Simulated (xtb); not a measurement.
ClTe, doublet, geometry from GFN2-xTB (the spin is typed, not shown lowest).

Input for xtb:
```
$ xtb mol.xyz --gfn 2 --uhf 1 --alpb ch2cl2 --json

# file mol.xyz
2

Te    -0.00000000    -0.00000000    -0.57307308
Cl     0.00000000     0.00000000     1.75292943
```

What does this run give for the dipole moment, total energy?


- dipole moment: 1.28 D
- total energy: -7.6329 Eh
